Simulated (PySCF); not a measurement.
Molecule: SMILES C=C(C=[Se])CC, C5H8Se.

Bonds (- single, = double, # triple, : aromatic): C1=C2 1.352 Å, C2-C3 1.454 Å, C3=Se4 1.764 Å, C2-C5 1.502 Å, C5-C6 1.516 Å. C1 carries H7, H8; C3 carries H9; C5 carries H10, H11; C6 carries H12, H13, H14. H7 is cis to C3; H8 is trans to C3.

Geometry PBE0-D3(BJ)/def2-SVP throughout; GIAO in PySCF, gas phase, one conformer, non-relativistic; equivalent atoms averaged; basis pcSseg-1.

(1) How do the shifts δ (against TMS, Me2Se at the same level) depend on the functional? (a selection of nuclei; ppm; last column core-seconds on shared hosts with different chips, so compare them loosely)

(2) Which nucleus among those listed moves most, in ppm?

Answers

(1) 
| functional | kind | C2 | C1 | C5 | C6 | Se4 | H8 | H7 | H10/H11 | H12/H13/H14 | core-s |
| --- | --- | --- | --- | --- | --- | --- | --- | --- | --- | --- | --- |
| HF | Hartree–Fock | 160.4 | 141.5 | 22.3 | 11.9 | 2131.7 | 6.47 | 5.87 | 2.46 | 1.30 | 8.5 |
| LDA | LDA | 169.2 | 147.6 | 28.2 | 9.6 | 3046.3 | 6.77 | 5.65 | 2.49 | 1.14 | 19 |
| PBE | GGA | 162.1 | 140.3 | 28.4 | 11.6 | 2775.2 | 6.60 | 5.57 | 2.48 | 1.17 | 23 |
| BLYP | GGA | 163.6 | 139.8 | 29.3 | 12.4 | 2806.4 | 6.44 | 5.43 | 2.47 | 1.19 | 21 |
| BP86 | GGA | 162.3 | 140.2 | 28.4 | 11.8 | 2776.2 | 6.60 | 5.58 | 2.48 | 1.18 | 22 |
| OPBE | GGA | 153.6 | 134.8 | 27.2 | 12.0 | 2620.8 | 6.69 | 5.72 | 2.50 | 1.17 | 22 |
| KT2 | GGA | 153.7 | 131.4 | 27.4 | 11.5 | 2429.0 | 6.43 | 5.39 | 2.48 | 1.16 | 35 |
| KT3 | GGA | 150.7 | 129.2 | 27.7 | 12.5 | 2411.4 | 6.37 | 5.40 | 2.48 | 1.17 | 39 |
| B97-D | GGA | 157.1 | 135.4 | 28.2 | 12.6 | 2698.3 | 6.48 | 5.51 | 2.50 | 1.20 | 33 |
| B3LYP | global hybrid | 165.2 | 141.3 | 27.6 | 12.1 | 2702.8 | 6.46 | 5.58 | 2.47 | 1.20 | 21 |
| PBE0 | global hybrid | 163.5 | 141.8 | 26.5 | 11.4 | 2645.5 | 6.61 | 5.74 | 2.47 | 1.19 | 20 |
| mPW1PW91 | global hybrid | 163.4 | 141.7 | 26.4 | 11.6 | 2643.6 | 6.60 | 5.73 | 2.46 | 1.20 | 20 |
| WP04 | global hybrid | 162.6 | 139.2 | 28.4 | 13.7 | 2678.2 | 6.22 | 5.45 | 2.40 | 1.17 | 20 |
| B97-2 | global hybrid | 159.8 | 138.3 | 26.6 | 12.1 | 2606.8 | 6.54 | 5.68 | 2.47 | 1.20 | 18 |
| BHandHLYP | global hybrid | 165.2 | 142.2 | 25.4 | 11.8 | 2518.5 | 6.46 | 5.70 | 2.46 | 1.23 | 18 |
| CAM-B3LYP | range-separated hybrid | 167.1 | 143.0 | 26.2 | 11.4 | 2781.8 | 6.50 | 5.69 | 2.43 | 1.21 | 26 |
| wB97X-D | range-separated hybrid | 163.7 | 141.2 | 26.0 | 11.7 | 2661.8 | 6.55 | 5.77 | 2.42 | 1.21 | 25 |
| LC-wPBE | range-separated hybrid | 165.5 | 144.9 | 24.4 | 11.0 | 2908.4 | 6.68 | 5.93 | 2.36 | 1.20 | 36 |

(2) Se4 (selenium bonded to C): from 2131.7 ppm with HF to 3046.3 ppm with LDA. The smallest spread is 0.14 ppm, at H10/H11. Proton shifts span only some 12 ppm, so a few tenths of a ppm matter as much there as several ppm in carbon.

Relativistic effects, spin–orbit coupling among them, are left out; they matter for Se and for the light atoms bonded to it.
